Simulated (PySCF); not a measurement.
A GIAO shielding run with PySCF 2.14.0 with density-fitted response routines (density fitting, non-relativistic, gas phase) on Cu(CNMe)Br (C[N+]#[C-]->[Cu][Br], C2H3BrCuN):

```
$ OMP_NUM_THREADS=1 python probes_run.py task.json out

{"job": {"kind": "nmr", "xc": "PBE", "basis": {"default": "pcSseg-1", "Cu": "pcSseg-2"}, "pop": false}, "charge": 0, "multiplicity": 1}
Cu     0.014048     0.097714    -2.675237
C      0.015560     0.017385    -0.845097
N      0.020663    -0.028947     0.319281
C      0.019711    -0.084630     1.724175
H      0.298197     0.895481     2.137321
H      0.742631    -0.838020     2.068884
H     -0.982307    -0.356136     2.086496
Br     0.009707     0.211483    -4.899532
```

Hardware: 1 thread of an Intel Xeon Platinum 8488C, shared host.

Question: How large is the calculation?

Answer: 86 electrons, 180 basis functions and 922 auxiliary functions.

Question: How long does it take, and how much memory does it need?

Answer: 28 s of wall time, with 21 SCF cycles; peak memory 1.1 GiB. Times on a shared host scatter by some tens of per cent.

Question: And these other runs on the same molecule and hardware: GIAO shielding at B3LYP/pcSseg-1 (pcSseg-2 on Cu); GIAO shielding at PBE0/pcSseg-1 (pcSseg-2 on Cu); spin–spin coupling at PBE/pcJ-1 (pcSseg-1 on Br, pcSseg-1 on Cu)?

Answer: B3LYP/pcSseg-1 (pcSseg-2 on Cu): 180 functions, 19 s; PBE0/pcSseg-1 (pcSseg-2 on Cu): 180 functions, 30 s; PBE/pcJ-1 (pcSseg-1 on Br, pcSseg-1 on Cu): 197 functions, 32 s.
